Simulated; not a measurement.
The numbers below are computed, except where a source is named.
Problem. Np XXV, configuration [Xe] 4f14 5d1 (the NIST ground configuration). Code: a radial shooting solver on a logarithmic mesh with Libxc functionals. Model: scalar-relativistic Kohn-Sham, exchange-only LDA, spin-polarised, spherical densities, point nucleus; open shells are filled with parallel spins first (spin-orbit coupling, left out, can overturn this in heavy ions). Some entries of the table are withheld. Estimate them.

orbital  occ.  eigenvalue (eV)  r(max) (bohr)
1s up       1        -119732.4       0.007960
1s down     1        -119732.4       0.007960
2s up       1        -22960.57        0.04748
2s down     1        -22960.28        0.04748
2p up       3        -19097.60        0.04072
2p down     3        -19097.34        0.04072
3s up       1        -6247.917         0.1345
3s down     1        -6247.752         0.1345
3p up       3        -5178.792         0.1375
3p down     3        -5178.618         0.1375
3d up       5        -4271.178         0.1124
3d down     5        -4270.941         0.1124
4s up       1        -2018.664         0.2986
4s down     1        -2018.361         0.2986
4p up       3        -1667.743         0.3196
4p down     3        -1667.429         0.3196
4d up       5        -1322.078         0.3219
4d down     5        -1321.708         0.3219
4f up       7        -958.5040            (1)
4f down     7        -958.1132            (2)
5s up       1        -854.1020         0.6056
5s down     1        -852.5173         0.6051
5p up       3        -733.6735         0.6636
5p down     3        -731.8633         0.6630
5d up       1              (3)            (4)
5d down     0              (5)            (6)

Solution. 
(1) 4f up r(max) (bohr): 0.2774
(2) 4f down r(max) (bohr): 0.2774
(3) 5d up eigenvalue (eV): -605.0885
(4) 5d up r(max) (bohr): 0.7218
(5) 5d down eigenvalue (eV): -603.1532
(6) 5d down r(max) (bohr): 0.7212

Time and hardware: the run behind this needed 0.3 s (wall time) on one thread (processor not recorded).
